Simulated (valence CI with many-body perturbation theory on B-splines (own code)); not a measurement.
# Which ion has this spectrum?

A relativistic CI+MBPT calculation for an atom or ion with 31 electrons gives these levels (Ry):

```tsv
J	Parity	E	g
1/2	odd	0.00	0.64
1/2	even	15.07	2.02
3/2	odd	63.67	1.32
3/2	even	76.83	1.61
5/2	even	78.00	1.32
3/2	even	79.40	1.02
1/2	even	79.64	1.30
3/2	even	85.76	0.80
3/2	odd	94.41	1.30
5/2	even	97.14	1.19
3/2	odd	97.78	0.51
5/2	odd	98.92	1.01
1/2	odd	100.60	0.42
3/2	odd	100.96	1.23
```

The energies are calculated, and their last digits are not significant.

**Question.** Which is it?
A. Nh82+
B. Cn81+
C. Ds79+
D. Mt78+

**Answer.** C. Ds79+, ground level (4s^2 4p1/2) J=1/2.

Cost: the calculation behind this took 1.8 min of wall time on one thread of Arm Neoverse V1. The host was shared with other jobs.
